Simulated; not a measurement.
All-electron atom: Po III in [Hg] 6p2. Method: Dirac Kohn-Sham, PBEsol, spin-unpolarised, spherical densities, point nucleus; open shells fill j = l - 1/2 first; computed with a radial shooting solver on a logarithmic mesh with Libxc functionals.

Spin-orbit splittings of the eigenvalues, e(l+1/2) - e(l-1/2), with zeta = 2 splitting/(2l+1) and mean radii in bohr:

| shell | occ. | splitting (eV) | zeta (eV) | <r> j=l-1/2 | <r> j=l+1/2 |
|---|---|---|---|---|---|
| 2p | 6 | 2456 | 1637 | 0.05292 | 0.06209 |
| 3p | 6 | 551.7 | 367.8 | 0.1587 | 0.1754 |
| 3d | 10 | 116.5 | 46.60 | 0.1521 | 0.1572 |
| 4p | 6 | 137.0 | 91.32 | 0.3705 | 0.4054 |
| 4d | 10 | 25.55 | 10.22 | 0.4080 | 0.4191 |
| 4f | 14 | 5.979 | 1.708 | 0.4261 | 0.4322 |
| 5p | 6 | 27.24 | 18.16 | 0.8591 | 0.9469 |
| 5d | 10 | 3.463 | 1.385 | 1.150 | 1.189 |
| 6p | 2 | 3.190 | 2.126 | 2.308 | 2.563 |

The run behind this took 0.26 s of wall time on one thread (processor not recorded).
